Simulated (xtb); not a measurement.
The carbanion CH$_{2}$SH$^{-}$ (an isomer of methanethiolate, CH$_{3}$S$^{-}$), charge -1, singlet, at a GFN2-xTB geometry; GFN2-xTB in xtb.

A correct input:

Input for xtb:
```
$ xtb mol.xyz --gfn 2 --chrg -1 --uhf 0 --json

# file mol.xyz
5

C     -0.18310410     1.16138186     0.01505557
S     -0.04796709    -0.56372168    -0.01148952
H      1.29602576    -1.14309776     0.01927862
H      0.25755768     1.58118756     0.93632275
H      0.31251462     1.61316597    -0.86210237
```

It converges to -7.02605 Eh.

Edit:
```diff
 5
-
```

Q: What happens when this is run?

A: The XYZ file lacks its comment line. The program stops before any SCF cycle: `-1- Error: Atom number missmatch in xyz file`.

Edit:
```diff
-$ xtb mol.xyz --gfn 2 --chrg -1 --uhf 0 --json
+$ xtb mol.xyz --gfn 2 --chrg -1 --uhf 0 --iterations 3 --json
```

Q: Predict the outcome of the edited job.

A: --iterations 3 is too few SCF cycles. The run doesn't converge: `-1- scf: Self consistent charge iterator did not converge`.

Edit:
```diff
-C     -0.18310410     1.16138186     0.01505557
-S     -0.04796709    -0.56372168    -0.01148952
-H      1.29602576    -1.14309776     0.01927862
-H      0.25755768     1.58118756     0.93632275
-H      0.31251462     1.61316597    -0.86210237
+C    -0.34601660    2.19469364    0.02845090
+S    -0.09064466   -1.06527959   -0.02171205
+H     2.44913374   -2.16014170    0.03643131
+H     0.48671348    2.98801144    1.76939356
+H     0.59056704    3.04844188   -1.62913737
```

Q: What does the program do after this edit?

A: Coordinates in bohr were typed where the program reads ångström. The run ends without an error, but with the wrong result: -6.62250 Eh against -7.02605 Eh for the correct input (253.2 kcal/mol). Signs: gap 0.10 eV in place of 3.84 eV; gradient norm 0.091 Eh/bohr in place of 0.000 Eh/bohr.

Edit:
```diff
 # file mol.xyz
-5
+6
@@
 H     0.25755768    1.58118756    0.93632275
+H     0.25755768    1.58118756    0.93632275
```

Q: Predict the outcome of the edited job.

A: The line of atom 4 was pasted twice. The program stops before any SCF cycle: `-1- Found *very* short distance of  0.000E+00 for H4-H5`.
